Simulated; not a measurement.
All-electron atom: Cm VI in [Rn] 5f5.

Method: Dirac Kohn-Sham, PBE, spin-unpolarised, spherical densities, point nucleus; open shells fill j = l - 1/2 first; computed with a radial shooting solver on a logarithmic mesh with Libxc functionals.

Energy parts (eV):
| part | energy |
|---|---|
| total | -853396.61 |
| kinetic | 1074879.72 |
| electron-nucleus | -2224691.74 |
| Hartree | 310469.95 |
| exchange-correlation | -14054.54 |

Orbitals (lengths in bohr, moments of r in powers of bohr):
orbital  occ.  eigenvalue (eV)      <r>       <r^4>   <1/r>
1s1/2       2        -128701.2  0.01278   1.549e-07   133.4
2s1/2       2        -24481.17  0.05281  0.00002057   34.02
2p1/2       2        -23629.70  0.04253  0.00001163   33.86
2p3/2       4        -18885.23  0.05334  0.00002369   23.94
3s1/2       2        -6310.617   0.1378   0.0007310   12.30
3p1/2       2        -5925.578   0.1292   0.0006160   12.17
3p3/2       4        -4819.995   0.1486    0.001033   9.546
3d3/2       4        -4224.772   0.1278   0.0006462   9.450
3d5/2       6        -4006.351   0.1334   0.0007470   8.946
4s1/2       2        -1694.276   0.2984     0.01451   5.272
4p1/2       2        -1519.014   0.2961     0.01464   5.153
4p3/2       4        -1224.511   0.3337     0.02326   4.251
4d3/2       4        -950.0214   0.3287     0.02378   4.076
4d5/2       6        -896.7333   0.3396     0.02694   3.898
4f5/2       6        -535.4154   0.3249     0.02664   3.648
4f7/2       8        -521.0234   0.3303     0.02827   3.581
5s1/2       2        -431.4385   0.6129      0.2465   2.371
5p1/2       2        -361.2430   0.6343      0.2898   2.257
5p3/2       4        -287.6401   0.7130      0.4622   1.919
5d3/2       4        -185.2462   0.7848      0.7274   1.705
5d5/2       6        -174.1585   0.8113      0.8316   1.637
5f5/2       5         -63.0678    1.098       3.586   1.187
5f7/2       0         -61.4391    1.120       3.885   1.162
6s1/2       2        -110.0076    1.305       5.034   1.032
6p1/2       2         -88.0221    1.425       7.306  0.9342
6p3/2       4         -74.0158    1.614       11.96  0.8030

The highest occupied level is 5f5/2 at -63.068 eV. For comparison, the ionisation energy in NIST's Atomic Spectra Database is 69 eV (theoretical). In exact Kohn-Sham theory the highest level is minus the ionisation energy, but local and semilocal functionals leave it too shallow, through self-interaction and a potential that decays too fast; potentials with the right tail come closer. Summed over all electrons, <r^2> = 42.70 bohr^2, which gives a Langevin (diamagnetic) susceptibility term of -33.8 x 10^-6 cm^3/mol.

Beside tabulated values, note that spin-unpolarised runs miss the spin-polarisation part of the exchange energy of open shells.

Time and hardware: the calculation behind this took 0.18 s on one thread (processor not recorded).
